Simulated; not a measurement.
Results of a calculation; reference values are marked as such.
Po I, configuration [Hg] 6p4 (the NIST ground configuration). Code: a radial shooting solver on a logarithmic mesh with Libxc functionals. Model: scalar-relativistic Kohn-Sham, exchange-only LDA, spin-polarised, spherical densities, point nucleus; open shells are filled with parallel spins first (spin-orbit coupling, left out, can overturn this in heavy ions).

Normalised radial functions P(r) = r R(r), r in bohr:

r	5d down
0.003253	0.0003
0.003787	0.0005
0.004444	0.0007
0.005173	0.0011
0.006023	0.0016
0.007011	0.0024
0.008228	0.0036
0.009579	0.0054
0.01115	0.0079
0.01298	0.0116
0.01523	0.0173
0.01774	0.0250
0.02065	0.0357
0.02404	0.0505
0.02821	0.0715
0.03284	0.0979
0.03823	0.1314
0.04486	0.1744
0.05222	0.2218
0.0608	0.2725
0.07078	0.3209
0.08306	0.3600
0.09669	0.3740
0.1126	0.3522
0.131	0.2835
0.1538	0.1550
0.179	-0.0141
0.2084	-0.2075
0.2446	-0.3974
0.2847	-0.5182
0.3315	-0.5389
0.3859	-0.4360
0.4528	-0.1990
0.5272	0.1128
0.6137	0.4512
0.7145	0.7518
0.8384	0.9679
0.9761	1.0481
1.136	1.0090
1.323	0.8787
1.552	0.6876
1.807	0.4967
2.104	0.3277
2.469	0.1909
2.874	0.1029
3.346	0.0496
3.895	0.0211
4.571	0.0074
5.322	0.0023
6.195	0.0006
7.212	0.0001
8.464	0.0000
9.853	0.0000

5d down: eigenvalue -31.722 eV, 2 radial nodes at r = 0.177, 0.500 bohr, <r> = 1.17 bohr, 90 % of the charge inside 1.75 bohr.

The run behind this took 0.34 s on one thread (processor not recorded).
